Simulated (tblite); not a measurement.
Input of a run (GFN2-xTB geometry optimisation, gas phase (tblite 0.8.0)), started from a force field or distance geometry:
```
{"job": {"kind": "relax", "xc": "GFN2-xTB", "basis": "xTB"}, "charge": 0, "multiplicity": 1}
C     -3.989700     0.345200    -0.583500
C     -2.551000     0.746200    -0.349100
Si    -1.609200    -0.825000     0.104600
P      0.350100    -0.944300    -0.846600
Si     1.701700     0.669700    -0.208600
S      3.629900     0.219800    -1.026400
C      4.843400    -0.219900     0.239300
H     -4.259800     0.376100    -1.653100
H     -4.097800    -0.704800    -0.206500
H     -4.688700     1.002200    -0.015600
H     -2.567000     1.415800     0.547700
H     -2.146200     1.232400    -1.239700
H     -2.421100    -1.969400    -0.384600
H     -1.567600    -0.917500     1.557400
H      0.952800    -2.197300    -0.388200
H      1.184600     1.931200    -0.780400
H      1.789700     0.817100     1.245000
H      4.605600     0.165000     1.240200
H      4.980800    -1.316800     0.357300
H      5.854400     0.185000    -0.022000
```

Output (eV, eV/Å):
```
step      E/eV     max force
  0    -605.79095    1.760
  1    -605.98185    1.126
  2    -606.09350    0.736
  3    -606.14370    0.836
  4    -606.23402    0.597
  5    -606.25743    0.288
  6    -606.27590    0.264
  7    -606.29214    0.308
  8    -606.30811    0.312
  9    -606.32224    0.270
 10    -606.33281    0.210
 11    -606.34144    0.250
 12    -606.35136    0.275
 13    -606.36212    0.251
 14    -606.37253    0.241
 15    -606.38124    0.223
 16    -606.38778    0.223
 17    -606.39284    0.138
 18    -606.39701    0.129
 19    -606.40075    0.143
 20    -606.40454    0.198
 21    -606.40849    0.197
 22    -606.41246    0.135
 23    -606.41615    0.142
 24    -606.41958    0.152
 25    -606.42327    0.198
 26    -606.42739    0.193
 27    -606.43131    0.152
 28    -606.43464    0.133
 29    -606.43750    0.138
 30    -606.44043    0.162
 31    -606.44432    0.180
 32    -606.44948    0.175
 33    -606.45562    0.212
 34    -606.46304    0.231
 35    -606.47299    0.300
 36    -606.48483    0.318
 37    -606.49473    0.334
 38    -606.48127    0.757
 39    -606.50788    0.167
 40    -606.51190    0.147
 41    -606.52333    0.238
 42    -606.52896    0.257
 43    -606.54204    0.179
 44    -606.54644    0.179
 45    -606.54991    0.122
 46    -606.55175    0.185
 47    -606.55447    0.115
 48    -606.55590    0.084
 49    -606.55761    0.078
 50    -606.55843    0.089
 51    -606.55963    0.072
 52    -606.56019    0.047
 53    -606.56064    0.044
 54    -606.56113    0.064
 55    -606.56187    0.077
 56    -606.56274    0.084
 57    -606.56363    0.092
 58    -606.56448    0.086
 59    -606.56537    0.078
 60    -606.56628    0.079
 61    -606.56711    0.058
 62    -606.56778    0.058
 63    -606.56832    0.050
 64    -606.56886    0.066
 65    -606.56945    0.064
 66    -606.57001    0.063
 67    -606.57051    0.054
 68    -606.57104    0.053
 69    -606.57179    0.089
 70    -606.57273    0.101
 71    -606.57378    0.075
 72    -606.57480    0.077
 73    -606.57588    0.069
 74    -606.57721    0.113
 75    -606.57877    0.129
 76    -606.58017    0.090
 77    -606.58120    0.064
 78    -606.58217    0.063
 79    -606.58339    0.096
 80    -606.58483    0.112
 81    -606.58605    0.105
 82    -606.58753    0.099
 83    -606.58908    0.102
 84    -606.59118    0.152
 85    -606.59515    0.213
 86    -606.60014    0.202
 87    -606.60487    0.143
 88    -606.60829    0.173
 89    -606.60973    0.235
 90    -606.61492    0.157
 91    -606.62027    0.136
 92    -606.62590    0.121
 93    -606.63095    0.084
 94    -606.63380    0.079
 95    -606.63480    0.085
 96    -606.63624    0.077
 97    -606.63753    0.105
 98    -606.63967    0.109
 99    -606.64232    0.103
100    -606.64417    0.125
101    -606.64566    0.100
102    -606.64673    0.111
103    -606.64798    0.102
104    -606.64998    0.074
105    -606.65164    0.081
106    -606.65290    0.088
107    -606.65389    0.079
108    -606.65496    0.071
109    -606.65613    0.081
110    -606.65719    0.070
111    -606.65802    0.061
112    -606.65878    0.070
113    -606.65980    0.084
114    -606.66147    0.092
115    -606.66316    0.109
116    -606.66498    0.092
117    -606.66685    0.081
118    -606.66850    0.092
119    -606.66978    0.087
120    -606.67057    0.055
121    -606.67107    0.055
122    -606.67141    0.062
123    -606.67182    0.065
124    -606.67243    0.066
125    -606.67298    0.056
126    -606.67343    0.046
127    -606.67380    0.034
128    -606.67410    0.036
129    -606.67438    0.037
130    -606.67462    0.037
131    -606.67484    0.033
132    -606.67505    0.025
133    -606.67523    0.026
134    -606.67539    0.030
135    -606.67554    0.030
136    -606.67570    0.032
137    -606.67588    0.034
138    -606.67609    0.041
139    -606.67633    0.038
140    -606.67658    0.041
141    -606.67682    0.042
142    -606.67707    0.040
143    -606.67733    0.037
144    -606.67761    0.033
145    -606.67792    0.054
146    -606.67823    0.058
147    -606.67865    0.048
148    -606.67917    0.054
149    -606.67979    0.050
150    -606.68018    0.051
151    -606.68064    0.043
152    -606.68096    0.046
153    -606.68132    0.050
154    -606.68166    0.047
155    -606.68202    0.037
156    -606.68223    0.042
157    -606.68248    0.037
158    -606.68263    0.025
159    -606.68274    0.022
160    -606.68284    0.024
161    -606.68297    0.029
162    -606.68316    0.040
163    -606.68332    0.036
164    -606.68345    0.026
165    -606.68355    0.024
166    -606.68366    0.030
167    -606.68381    0.027
168    -606.68397    0.031
169    -606.68415    0.030
170    -606.68431    0.029
171    -606.68446    0.035
172    -606.68460    0.034
173    -606.68475    0.027
174    -606.68491    0.028
175    -606.68510    0.042
176    -606.68531    0.043
177    -606.68551    0.034
178    -606.68565    0.031
179    -606.68575    0.028
180    -606.68585    0.031
181    -606.68598    0.030
182    -606.68613    0.029
183    -606.68627    0.022
184    -606.68639    0.035
185    -606.68651    0.042
186    -606.68666    0.042
187    -606.68682    0.042
188    -606.68703    0.044
189    -606.68731    0.036
190    -606.68755    0.038
191    -606.68785    0.041
192    -606.68813    0.030
193    -606.68834    0.037
194    -606.68850    0.051
195    -606.68871    0.039
196    -606.68893    0.028
197    -606.68910    0.030
198    -606.68935    0.038
199    -606.68967    0.038
200    -606.69005    0.034
201    -606.69041    0.051
202    -606.69058    0.075
203    -606.69100    0.055
204    -606.69138    0.041
205    -606.69177    0.036
206    -606.69221    0.056
207    -606.69258    0.064
208    -606.69300    0.052
209    -606.69326    0.045
210    -606.69348    0.031
211    -606.69360    0.064
212    -606.69383    0.024
213    -606.69395    0.019
214    -606.69404    0.014
215    -606.69413    0.019
216    -606.69422    0.019
217    -606.69432    0.018
218    -606.69440    0.014
219    -606.69447    0.013
220    -606.69452    0.017
221    -606.69456    0.021
222    -606.69461    0.015
223    -606.69466    0.013
224    -606.69469    0.013
225    -606.69474    0.011
226    -606.69477    0.010
227    -606.69479    0.009
```

Q: Summarise the run.

A: The energy falls by 87.2 kJ/mol over 227 L-BFGS steps, the largest force on an atom goes from 1.76 to 0.009 eV/Å, and the atoms move by 1.058 Å rms after alignment. The bond that changes most is P4–H15 (three-coordinate phosphorus to P–H hydrogen), which shortens by 0.086 Å. Bonds longer at the end by more than 0.005 Å: 6 of 19; shorter: 10. Among the angles that change most is Si3–P4–Si5, from 112.7° to 100.1°. Among the dihedrals that turn most is H17–Si5–S6–C7, from 12° to 120°. The energy rose by more than 1e-5 eV at step 38. The first step brought 21 % of the lowering.

Q: What are the final bond lengths?

A: C1–C2 1.523 Å, C2–Si3 1.900 Å, Si3–P4 2.238 Å, P4–Si5 2.230 Å, Si5–S6 2.147 Å, S6–C7 1.822 Å, C1–H8 1.087 Å, C1–H9 1.087 Å, C1–H10 1.089 Å, C2–H11 1.093 Å, C2–H12 1.092 Å, Si3–H13 1.468 Å, Si3–H14 1.471 Å, P4–H15 1.379 Å, Si5–H16 1.461 Å, Si5–H17 1.464 Å, C7–H18 1.086 Å, C7–H19 1.087 Å, C7–H20 1.085 Å. Numbering counts from 1 in the input's order; the species is `CC[SiH2]P[SiH2]SC`.

The run took 4.2 s wall on one thread, Arm Neoverse N1 (aarch64), shared host with 64 logical CPUs at a one-minute load of 56.

Its lowest GFN2-xTB frequency is 10i cm⁻¹, too small to tell a flat minimum from a shallow saddle. One conformer, not necessarily the lowest. 3 starts were optimised and ended at 0.00, 0.30 and 0.55 kcal/mol (GFN2-xTB); the lowest of these is shown.

All values are computed, not measured.
